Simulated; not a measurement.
Reactions of C2H8OSi2, SMILES `C=C([SiH3])[SiH2]O`.

Calculated with an electronic-structure code (gas phase, PBE0-D4/def2-TZVP geometries, no zero-point term in ΔE). CBS: MP2 limit from def2 TZ/QZ plus the TZ coupled-cluster correction, frozen cores. This one scheme is used for every species. DFT in def2-TZVPP. def2 core potentials past Kr. For Br, Ga, Ge, Te outer-core shells are correlated without core-valence functions, which leaves a few kJ/mol of doubt a bond. Scalar relativity is left out up to krypton. One conformer a species, not always the lowest. Close contacts that the SMILES don't draw, and that count in the energies: Ga···O 2.24 Å in `O[SiH2][CH2][GaH2]`.

```json
{"reaction": "`C=C([SiH3])[SiH2]O` + `N[Si](O)([AlH2])[SiH3]` → `N[Si](O)([SiH3])[SiH3]` + `C=[C]([AlH2])[SiH2]O`", "CCSD(T)/CBS(def2) (kJ/mol)": "?"}
{"reaction": "`C=C([SiH3])[SiH2]O` + HBr → `C=C([SiH3])Br` + `O[SiH3]`", "CCSD(T)/CBS(def2) (kJ/mol)": "55"}
{"reaction": "`C=C([SiH3])[SiH2]O` + `N[SiH2]N` → `N[SiH2]N[SiH2]O` + `C=C[SiH3]`", "CCSD(T)/CBS(def2) (kJ/mol)": "-68"}
{"reaction": "`C=C([SiH3])[SiH2]O` + `C[Te]C` → `C[Te][SiH2]O` + `C=C(C)[SiH3]`", "CCSD(T)/CBS(def2) (kJ/mol)": "-47"}
{"reaction": "`C=C([SiH3])[SiH2]O` → `C=CO[SiH2][SiH3]`", "CCSD(T)/CBS(def2) (kJ/mol)": "82"}
{"reaction": "`C=C([SiH3])[SiH2]O` + `C=[C]([AlH2])[GeH3]` → `C=[C]([AlH2])[SiH2]O` + `C=[C]([SiH3])[GeH3]`", "CCSD(T)/CBS(def2) (kJ/mol)": "?"}
{"reaction": "`C=C([SiH3])[SiH2]O` + H–F → `C=C(F)[SiH2]O` + SiH₄", "CCSD(T)/CBS(def2) (kJ/mol)": "86"}
{"reaction": "`C=C([SiH3])[SiH2]O` + `C[BH][GeH3]` → `O[SiH2][BH][GeH3]` + `C=C(C)[SiH3]`", "CCSD(T)/CBS(def2) (kJ/mol)": "?"}
{"reaction": "`C=C([SiH3])[SiH2]O` + `OC(O)F` → `OC(O)[SiH3]` + `C=C(F)[SiH2]O`", "CCSD(T)/CBS(def2) (kJ/mol)": "88"}
{"reaction": "`C=C([SiH3])[SiH2]O` + `[CH3][GaH2]` → `O[SiH2][CH2][GaH2]` + `C=C[SiH3]`", "CCSD(T)/CBS(def2) (kJ/mol)": "-33"}
```

Fill in the missing values. (An estimate is asked.)

Computed: `C=C([SiH3])[SiH2]O` + `N[Si](O)([AlH2])[SiH3]` → `N[Si](O)([SiH3])[SiH3]` + `C=[C]([AlH2])[SiH2]O`: -17.7 kJ/mol; `C=C([SiH3])[SiH2]O` + `C=[C]([AlH2])[GeH3]` → `C=[C]([AlH2])[SiH2]O` + `C=[C]([SiH3])[GeH3]`: -3.5 kJ/mol; `C=C([SiH3])[SiH2]O` + `C[BH][GeH3]` → `O[SiH2][BH][GeH3]` + `C=C(C)[SiH3]`: +66.7 kJ/mol.

Largest T1 diagnostic: 0.013, for `N[Si](O)([AlH2])[SiH3]`.

Wall times of runs on species here (2 to 14 atoms): PBE0-D4/def2-TZVPP single point (25 runs), 0.15 to 5.5 s each on 2 to 4 threads, plus one NVIDIA H100 GPU for one of the runs; PBE0-D4/def2-TZVP relaxation (25 runs), 0.76 s to 2.8 min each on 2 to 4 threads, plus one NVIDIA H100 GPU for 2 of the runs; PBE0-D4/def2-TZVP vibrational analysis (16 runs), 1.2 s to 3.8 min each on 2 to 4 threads, plus one NVIDIA H100 GPU for one of the runs; CCSD(T)/def2-TZVPP single point (25 runs), 0.25 s to 5 min each on 2 to 4 threads, plus one NVIDIA H100 GPU for 3 of the runs. They ran on various AMD EPYC, Arm Neoverse and Intel Xeon processors (where recorded). Some hosts and some GPUs were shared, so the times are rough. The program was a development build.
